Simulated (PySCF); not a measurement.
B(Cl)(Br)(Et) (C₂H₅BBrCl), SMILES CCB(Cl)Br.

Geometry: B3LYP-D3(BJ)/def2-SVP. Other conformers were not sampled.

Two levels are set side by side: TDA-PBE/def2-SVPD (PySCF) and TDA-PBE0/def2-SVPD (PySCF). Vertical, same geometry. The lowest singlet is HOMO→LUMO 100 % with PBE and HOMO→LUMO 100 % with the other functional; states are paired by order. Differences are taken from unrounded values.

| quantity | TDA-PBE |
|---|---|
| lowest singlet excitation (eV) | 4.75 |
| lowest triplet excitation (TDA) (eV) | 4.58 |
| first bright state (f over 0.05) (eV) | 5.80 |
| its oscillator strength | 0.13 |

These are the TDA-PBE values. What does TDA-PBE0 give? (An estimate is asked for; the answer gives what the named calculation found.)


```tsv
quantity	TDA-PBE0	TDA-PBE minus TDA-PBE0
lowest singlet excitation (eV)	5.35	-0.60
lowest triplet excitation (TDA) (eV)	5.15	-0.57
first bright state (f over 0.05) (eV)	6.35	-0.55
its oscillator strength	0.14	-0.01
```

Functionals without exact exchange tend to place singlet excitations lower, as here. Differences between two approximate levels are no errors against the true value.

Rough cost on one machine, each run with all the roots and properties that it gave: TDA-PBE0 against TDA-PBE about 2 times.
